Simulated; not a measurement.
Reactions of `CO[SiH2]CN`.

Isolated molecules relaxed with PBE0-D4/def2-TZVP; ΔE leaves out vibrations. CBS: MP2 limit from def2 TZ/QZ plus the TZ coupled-cluster correction, frozen cores. This one scheme is used for every species. Functionals use def2-TZVPP. Elements past krypton have def2 core potentials. For Br, Cd, Ge outer-core shells are correlated without core-valence functions, which leaves a few kJ/mol of doubt a bond. Scalar relativity is left out up to krypton. Each species was taken in one conformer, which may not be the lowest.

| reaction | r2SCAN-D4 (kJ/mol) |
| --- | --- |
| `CO[SiH2]CN` + `C=NCF` → `NC[SiH3]` + `C=NC(F)OC` | 126 |
| `CO[SiH2]CN` + NH₃ → `NC[SiH2]N` + CH₃OH | 45 |
| `CO[SiH2]CN` + `[NH2][Cd][OH]` → `C[O][Cd][NH2]` + `NC[SiH2]O` | 4 |
| `CO[SiH2]CN` + `N[Si](O)(O)F` → `CO[SiH2][Si](O)(O)F` + `NCN` | 136 |
| `CO[SiH2]CN` + `C#N` → `CO[SiH2]C#N` + CH₃NH₂ | -55 |
| `CO[SiH2]CN` → `CCO[SiH2]N` | -129 |
| `CO[SiH2]CN` + `N[Si]Br` → `NC[SiH2]N` + `CO[Si]Br` | 7 |
| `CO[SiH2]CN` + `[SiH3]S` → `NC[SiH2]S[SiH3]` + CH₃OH | 22 |
| `CO[SiH2]CN` → `COC(N)[SiH3]` | 146 |
| `CO[SiH2]CN` + `S[S][GeH3]` → `CO[SiH2][S][GeH3]` + `NCS` | -71 |

(1) Give the CCSD(T)/CBS values in the same order. (An estimate is asked.)

Largest T1 diagnostic: 0.016, for `C[O][Cd][NH2]`.

## Answers

(1) The calculation gave: 131, 46, 9, 141, -54, -130, 7, 25, 152, -73 kJ/mol.

Wall times of runs on species here (3 to 14 atoms): PBE0-D4/def2-TZVPP single point (25 runs), 0.3 to 11 s each on 2 to 4 threads, plus one NVIDIA H100 GPU for 3 of the runs; PBE0-D4/def2-TZVP vibrational analysis (17 runs), 3.6 s to 3.4 min each on 2 to 4 threads. They ran on various AMD EPYC, Arm Neoverse and Intel Xeon processors (where recorded). Some hosts and some GPUs were shared with other jobs. The program was a development build.
